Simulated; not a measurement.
Program: an electronic-structure code. Geometries: PBE0-D4/def2-TZVP. ΔE: electronic, gas phase. CCSD(T)/CBS adds triple-zeta CCSD(T) − MP2 to the extrapolated MP2 energy (def2 sets, frozen cores). DFT in def2-TZVPP. Elements past krypton have def2 core potentials. For Ge, Te outer-core shells are correlated without core-valence functions, which leaves a few kJ/mol of doubt a bond. Scalar relativity is left out up to krypton. Each species was taken in one conformer, which may not be the lowest.

Consider the ligand exchange at a Ge–N bond: `[GeH3][NH][GeH3]` + `OC[TeH]` → `OC[Te][GeH3]` + `[NH2][GeH3]`.

```csv
species,PBE-D4 energy (Eh)
`[GeH3][NH][GeH3]`,-4212.28102
`OC[TeH]`,-383.65168
`OC[Te][GeH3]`,-2461.56349
`[NH2][GeH3]`,-2134.39441
```

(1) Work out ΔE.

Largest T1 diagnostic among the species: 0.011.

## Answers

(1) ΔE = (-2461.56349) + (-2134.39441) − (-4212.28102) − (-383.65168) = -0.02520 Eh = -66.2 kJ/mol. CCSD(T)/CBS gives -57.2 kJ/mol.

Wall-clock times of runs on species here: CCSD(T)/def2-TZVPP single point (4 runs), 19 s to 2.2 min each. They ran on 2 to 4 threads of AMD EPYC 9R45 or Arm Neoverse V1 (where recorded). Some shared hosts; development build.
